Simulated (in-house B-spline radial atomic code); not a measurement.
The outermost shell (largest non-relativistic mean radius) with and without relativity; Dirac values are averaged over j. Computed with a radial B-spline atomic code at the basis-set limit: non-relativistic Hartree-Fock and Dirac-Hartree-Fock, averages of the configuration (point nuclei without relativity, finite nuclei with it).

For ions that NIST doesn't list, the configuration is carried over from the isoelectronic series.

```tsv
ion	configuration	outermost shell	radius non-relativistic (bohr)	radius Dirac (bohr)	radius change (%)	level non-relativistic (eV)	level Dirac (eV)	spin-orbit splitting (eV)
Br6+	[Ar] 3d10 4s1	4s	1.4691	1.4474	-1.477	-100.381	-101.89	-
Sr6+	[Ar] 3d10 4s2 4p2	?	?	?	?	?	?	?
Ac6+	[Xe] 4f14 5d10 6s2 6p3	?	?	?	?	?	?	?
Hs6+	[Rn] 5f14 6d2	6d	1.6218	1.6504	1.763	-78.433	-75.524	2.658
Mc6+	[Rn] 5f14 6d7 7s2	7s	2.2141	1.8053	-18.462	-68.009	-85.398	-
```

Task: Fill in the row of Sr6+.

Result: outermost shell: 4p; radius non-relativistic (bohr): 1.3788; radius Dirac (bohr): 1.3705; radius change (%): -0.60336; level non-relativistic (eV): -102.655; level Dirac (eV): -103.1; spin-orbit splitting (eV): 1.5791.

Task: Fill in the row of Ac6+.

Result: outermost shell: 6p; radius non-relativistic (bohr): 1.855; radius Dirac (bohr): 1.7856; radius change (%): -3.7425; level non-relativistic (eV): -79.741; level Dirac (eV): -82.348; spin-orbit splitting (eV): 8.7303.

Cost: 10 timed runs behind this needed 0.04 to 2.2 s of wall time each (median 0.6 s), on one thread (processor not recorded).
